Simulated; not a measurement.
Values are calculated unless marked as measured or tabulated.
Species: Am24+. Configuration: [Xe] 4f14 5d3. Level of theory: Dirac Kohn-Sham, exchange-only PBE, spin-unpolarised, spherical densities, finite nucleus; open shells fill j = l - 1/2 first; Fermi nuclear charge, rms radius 5.9048 fm (a radial shooting solver on a logarithmic mesh with Libxc functionals).

Normalised radial functions P(r) = r R(r) (large component), r in bohr:

r          4f5/2   4f7/2    6s1/2
0.00092   0.0000  0.0000   0.1033
0.001217  0.0000  0.0000   0.1221
0.001598  0.0000  0.0000   0.1417
0.002114  0.0000  0.0000   0.1623
0.002775  0.0000  0.0000   0.1810
0.003672  0.0000  0.0000   0.1955
0.004819  0.0000  0.0000   0.2007
0.006377  0.0001  0.0001   0.1904
0.00837   0.0003  0.0002   0.1577
0.01107   0.0008  0.0006   0.0938
0.01454   0.0020  0.0016  -0.0004
0.01923   0.0052  0.0043  -0.1217
0.02545   0.0132  0.0113  -0.2389
0.0334    0.0317  0.0279  -0.2980
0.0442    0.0745  0.0674  -0.2390
0.05801   0.1616  0.1491  -0.0353
0.07676   0.3325  0.3122   0.2548
0.1007    0.6119  0.5830   0.4174
0.1333    1.0206  0.9852   0.2368
0.175     1.4624  1.4283  -0.2403
0.2315    1.7894  1.7680  -0.5730
0.3039    1.7950  1.7938  -0.2514
0.4021    1.4275  1.4445   0.5263
0.5278    0.8744  0.8969   0.7646
0.6983    0.3748  0.3908  -0.0684
0.9239    0.1019  0.1083  -1.0924
1.213     0.0162  0.0176  -1.1349
1.605     0.0011  0.0012  -0.4897
2.106     0.0000  0.0000  -0.0913
2.787     0.0000  0.0000  -0.0056

4f5/2: eigenvalue -1016.2 eV, 0 radial nodes, <r> = 0.326 bohr, 90 % of the charge inside 0.501 bohr. 4f7/2: eigenvalue -1002.3 eV, 0 radial nodes, <r> = 0.331 bohr, 90 % of the charge inside 0.508 bohr. 6s1/2 (empty): eigenvalue -485.06 eV, 5 radial nodes at r = 0.0145, 0.0601, 0.154, 0.334, 0.687 bohr, <r> = 1.05 bohr, 90 % of the charge inside 1.44 bohr.

Time and hardware: the calculation behind this took 0.16 s of wall time on one thread (processor not recorded).
